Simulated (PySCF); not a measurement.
Someone meant to run SVWN5/6-31G (PySCF) on BBr3, charge -1, doublet, at a GFN2-xTB geometry (a state made from the parent by changing its charge; the spin is typed, not shown lowest) (in this run its highest filled SCF level lies above zero, so its values depend strongly on the basis, on diffuse functions most of all).

Here is a job for PySCF.
```python
from pyscf import gto, scf, dft

mol = gto.M(
    atom='''
B     0.02149908   -0.02457271   -0.04758981
Br   -1.60547699   -1.16290569   -0.12149488
Br    0.01555139    1.76890099   -0.90300304
Br    1.58685430   -0.60248491    1.03129646
''',
    basis='6-31g',
    spin=1,
    verbose=4,
)

mf = dft.UKS(mol)
mf.xc = 'lda,vwn'
mf.kernel()
mf.analyze()
```

It wrote (shortened):

```
Traceback (most recent call last):
  File "input.py", line 3, in <module>
  File "site-packages/pyscf/gto/mole.py", line 119, in M
  File "site-packages/pyscf/gto/mole.py", line 2604, in build
  File "site-packages/pyscf/gto/mole.py", line 2392, in nelec
RuntimeError: Electron number 110 and spin 1 are not consistent
Note mol.spin = 2S = Nalpha - Nbeta, not 2S+1
```

### Question
Why isn't this the intended calculation, and what should change?

### Answer
The charge was left out. The program stops before any SCF cycle: `RuntimeError: Electron number 110 and spin 1 are not consistent`. Mend: charge=-1.
```diff
     basis='6-31g',
+    charge=-1,
     spin=1,
```
The mended run converges to -7735.36684 Eh.
